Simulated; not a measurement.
`B[SiH2]O` + `BN[SiH3]` → `BB[SiH2]O` + `N[SiH3]` at 700 K and 1 bar (redistribution).

Computed with an electronic-structure code on PBE0-D4/def2-TZVP structures; ΔE is electronic, products minus reactants. CBS: MP2 limit from def2 TZ/QZ plus the TZ coupled-cluster correction, frozen cores. This one scheme is used for every species. Each species was taken in one conformer, which may not be the lowest. Close contacts that the SMILES don't draw, and that count in the energies: H···B 1.34 Å in `BB[SiH2]O`.

```csv
species,CCSD(T)/CBS energy (Eh),H − E (kJ/mol),S (J/(mol·K))
`B[SiH2]O`,-392.05150,194.2,392.7
`BN[SiH3]`,-372.22946,227.4,384.8
`BB[SiH2]O`,-417.43624,245.4,445.9
`N[SiH3]`,-346.80422,180.7,336.4
```

H − E and S are ideal-gas, rigid-rotor, harmonic terms from PBE0-D4/def2-TZVP, for one conformer and one mirror image of each species. 1 Eh = 2625.50 kJ/mol, R = 8.31446 J/(mol·K).

By hand: ΔE, ΔH, ΔS and ΔG.

ΔE = (-417.43624) + (-346.80422) − (-392.05150) − (-372.22946) = 0.04050 Eh = 106.3 kJ/mol. Δ(H − E) = 245.4 + 180.7 − 194.2 − 227.4 = 4.5, so ΔH = 110.8 kJ/mol. ΔS = 445.9 + 336.4 − 392.7 − 384.8 = 4.8 J/(mol·K). ΔG = 110.8 − 700 × (4.8)/1000 = 107.4 kJ/mol.

By hand: the equilibrium constant, and the temperature at which ΔG would vanish if ΔH and ΔS stayed fixed.

log₁₀ K = −ΔG/(RT ln 10) = -8.0. ΔG = 0 at ΔH/ΔS = 23083 K, far beyond where these terms or the molecules hold.

The number of gas molecules stays the same, so ΔS is small and ΔH decides. A doubt of 5 kJ/mol in ΔE shifts log₁₀ K by 0.4 here. Other conformers and mirror images would add mixing entropy, several J/(mol·K) or more a flexible species. These are equilibria of isolated gas molecules and say nothing of rates. Largest T1 diagnostic: 0.012 (customary marks: 0.02 for closed shells, 0.045 for open ones).

Wall times of runs on species here (7 to 10 atoms): PBE0-D4/def2-TZVP relaxation (4 runs), 4 to 35 s each; PBE0-D4/def2-TZVP vibrational analysis (4 runs), 15 s to 1.9 min each. They ran on 2 to 4 threads of Arm Neoverse V2. The hosts were shared, and the program was a development build.
